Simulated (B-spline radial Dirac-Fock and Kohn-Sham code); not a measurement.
Photoabsorption cross section of Hs⁴⁺ by shell

System: the Hs⁴⁺ ion in the configuration [Rn] 5f14 6d4 (predicted ground configuration).

The run's input, task.json:

```json
{"items": [{
  "Z": 108,
  "q": 4,
  "cfg": [[1, 0, 2], [2, 0, 2], [2, 1, 6], [3, 0, 2], [3, 1, 6], [3, 2, 10], [4, 0, 2], [4, 1, 6], [4, 2, 10], [4, 3, 14], [5, 0, 2], [5, 1, 6], [5, 2, 10], [5, 3, 14], [6, 0, 2], [6, 1, 6], [6, 2, 4]],
  "A": 269,
  "rrms": 5.9666,
  "do": ["binding", "quiet", "photo"],
  "hv": [97.2, 156.0, 226.0, 234.0, 323.0, 395.0, 513.0, 586.0, 598.0, 899.0, 977.0, 1230.0, 1690.0, 2440.0, 2630.0, 2770.0, 6520.0, 9780.0, 10500.0, 19500.0, 38400.0, 51100.0, 61500.0, 110000.0]
}]}
```

Run with: `python xray_run.py task.json out`

Calculated with a radial B-spline solver, using a relativistic central-field model (Hartree-Slater potential of the initial state, Latter tail, multipole expansion of the photon field, Dirac-Fock thresholds).

Computed thresholds (eV): K 173082.7, L1 34816.6, L2 33758.9, L3 25041.4, M1 9347.6, M2 8856.1, M3 6751.6, M4 6005.5, M5 5632.9, N1 2684.4, N2 2450.0, N3 1855.1, N4 1493.1, N5 1393.2, N6 916.0, N7 887.9, O1 714.0, O2 611.1, O3 449.0, O4 297.7, O5 273.9, O6 96.46, O7 92.07, P1 160.4, P2 123.5, P3 90.98, P4 50.24, P5 47.97.

```tsv
photon energy (eV)	total (b)	K (%)	L (%)	M (%)	N (%)	O (%)	P (%)
97.2	8.399e+06	–	–	–	–	84.5	15.5
156	2.042e+07	–	–	–	–	96.3	3.7
226	2.241e+06	–	–	–	–	84.2	15.8
234	1.710e+06	–	–	–	–	80.8	19.2
323	753900	–	–	–	–	76.5	23.5
395	770100	–	–	–	–	83.4	16.6
513	1.107e+06	–	–	–	–	92.1	7.9
586	1.093e+06	–	–	–	–	93.3	6.7
598	1.087e+06	–	–	–	–	93.4	6.6
899	1.114e+06	–	–	–	24.1	72.1	3.8
977	4.283e+06	–	–	–	82.1	17.0	0.9
1230	2.865e+06	–	–	–	80.5	18.5	1.0
1690	1.866e+06	–	–	–	82.3	16.7	1.0
2440	917200	–	–	–	82.0	16.9	1.1
2630	785100	–	–	–	81.9	16.9	1.1
2770	711700	–	–	–	82.1	16.8	1.2
6520	285600	–	–	66.2	26.9	6.3	0.6
9780	130800	–	–	72.8	21.3	5.3	0.6
10500	109700	–	–	72.8	21.3	5.3	0.6
19500	23150	–	–	72.7	21.0	5.5	0.8
38400	15040	–	72.8	19.7	5.7	1.5	0.3
51100	7354	–	73.5	19.2	5.5	1.5	0.3
61500	4602	–	73.8	19.0	5.4	1.5	0.3
110000	1023	–	74.2	18.7	5.3	1.5	0.3
```

Run: 5.4 s of CPU time on 1 thread of Intel(R) Xeon(R) 6975P-C (shared host), peak memory 0.48 GiB.
